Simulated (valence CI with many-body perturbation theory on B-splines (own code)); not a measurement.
Values are calculated unless marked as measured or tabulated.
Rf⁹⁷⁺: what the settings do

Level of theory: valence CI with perturbative core correlation (CI+MBPT): five valence electrons over a frozen Dirac-Fock core [He], radial functions for each j: 6 s, 6 p, 5 d, 3 f, 1 g, with the one-electron correlation potential Σ1 (screened to all orders), the two-electron term Σ2, the three-electron term Σ3, Breit, model QED; selected single and double excitations, second order for the rest, scaled by the run's own slope (own B-spline code, finite nucleus).

No measured spectrum was set against this ion. As an estimate, large intervals hold to a few tenths of a per cent, small ones and those within an open d or f shell to about a per cent. Among the levels kept, up to 1700 cm⁻¹ of a level comes from second order outside the variational space, and about a tenth of that is noise between levels of different J, which matters for small intervals.

The reference run has the lowest level (2s^2 2p1/2^2 2p3/2) J=3/2 and an ionisation energy of 34613.6 eV. Its largest variational space holds 10000 state functions.

Levels are named by their leading jj configuration (3d3/2^4 stands for four electrons in 3d with j = 3/2), which in mixed levels can hold well under half, so a name can repeat and another be missing. Letters in brackets count levels of one name in rising energy.

Reference levels: (2s^2 2p1/2 2p3/2^2) J=3/2 59683, (2s^2 2p1/2 2p3/2^2) J=5/2 59813, (2s^2 2p1/2 2p3/2^2) J=1/2 60612, (2s 2p1/2^2 2p3/2^2) J=5/2 64548, (2s 2p1/2^2 2p3/2^2) J=1/2 65988, (2s 2p1/2^2 2p3/2^2) J=3/2 66008, (2s^2 2p3/2^3) J=3/2 120627, (2s 2p1/2 2p3/2^3) J=3/2 [a] 124743, (2s 2p1/2 2p3/2^3) J=5/2 125068, (2s 2p1/2 2p3/2^3) J=3/2 [b] 126119, (2s 2p1/2 2p3/2^3) J=1/2 126125, (2p1/2^2 2p3/2^3) J=3/2 131501 × 10³ cm⁻¹.

Rank these changes by the mean size of the shift of these levels, smallest first.
A. logarithmic knot step 0.27 → 0.33
B. scale of Σ1 1 → 0
C. Breit term on → off

A (50 cm⁻¹), B (4400 cm⁻¹), C (760000 cm⁻¹).

Timing: 4 timed runs behind this needed 8 to 8.8 s of wall time each, on one thread of Arm Neoverse V2. The hosts were shared with other jobs, which can slow a run.
